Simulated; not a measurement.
Reactions of `FBF`.

Program: an electronic-structure code. Geometries: PBE0-D4/def2-TZVP. ΔE: electronic, gas phase. CCSD(T)/CBS adds triple-zeta CCSD(T) − MP2 to the extrapolated MP2 energy (def2 sets, frozen cores). Small cases extrapolate CCSD(T) itself. Open shells (•) are unrestricted, without spin–orbit coupling. Bonds to Ge, Se are less sure, by a few kJ/mol each and by 10 to 20 or more in all where they break to atoms, as the def2 sets lack core-valence functions. Scalar relativity is left out up to krypton. One conformer a species, not always the lowest.

Task: Order these by ΔE at CCSD(T)/CBS, lowest first. (Best estimate.)
A. `FBF` + `[SiH3]N[SiH3]` → `FBN([SiH3])[SiH3]` + H–F
B. `FBF` + `F[Si]N([SiH3])[SiH3]` → `FBN([SiH3])[SiH3]` + `F[Si]F`
C. `FBF` + `CC[SeH]` → `CC[Se]BF` + H–F
D. `FBF` + H• → `F[B]F`• + H₂
E. `FBF` + `C[N]([GeH3])[SiH](O)F` → `C[N]([GeH3])BF` + `O[SiH](F)F`
F. `FBF` + `F[C](F)F`• → `F[B]F`• + trifluoromethane
G. `FBF` + `N#Cc1ccc[nH]1` → `N#CB(F)F` + pyrrole

Result: E (-0.62 eV), B (-0.34 eV), G (-0.22 eV), F (+0.02 eV), D (+0.20 eV), A (+0.34 eV), C (+0.81 eV).

Largest T1 diagnostic: 0.015, for `F[B]F`•.

Extrapolated directly: `FBF` + H• → `F[B]F`• + H₂.

Wall times of runs on species here: PBE0-D4/def2-TZVP vibrational analysis (16 runs), 0.15 s to 3.5 min each. They ran on 2 to 4 threads of various Arm Neoverse and Intel Xeon processors (where recorded). Some shared hosts; development build.
